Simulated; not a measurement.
Initial-state core-level shifts of neutral plutonium when its valence configuration changes from [Rn] 5f6 7s2. All-electron calculation, scalar-relativistic Kohn-Sham, PBEsol, spin-unpolarised, spherical densities, finite nucleus; Fermi nuclear charge, rms radius 5.8948 fm. Program: a radial shooting solver on a logarithmic mesh with Libxc functionals. Shifts are changes of the shell-averaged eigenvalues in eV (positive: less bound); the change of the density at the nucleus, which sets a Mossbauer isomer shift, is in e/bohr^3, on a base of 8.014e+06.

valence	1s	4f	5d	6p	density at nucleus
5f6 6d0.5 7s1.5	+0.231	+0.238	+0.259	+0.275	-81.6
5f5 7s2 7p1	-6.656	-7.114	-6.795	-4.804	+176.0
5f5.5 6d0.5 7s2	-1.992	-2.203	-2.049	-1.152	+59.2
5f8	+2.543	+3.018	+2.831	+1.117	-378.1
5f6 7s1 7p1	-1.502	-1.471	-1.491	-1.559	-144.7
5f6 7s1.5 7p0.5	-0.773	-0.757	-0.767	-0.804	-69.2
5f6 6d1 7s1	+0.401	+0.415	+0.454	+0.487	-159.0
5f6 7s0.5 7p1.5	-2.196	-2.151	-2.180	-2.276	-226.1

Time and hardware: 9 timed runs behind this took 0.19 to 1.4 s of wall time each (median 0.21 s), on one thread (processor not recorded).
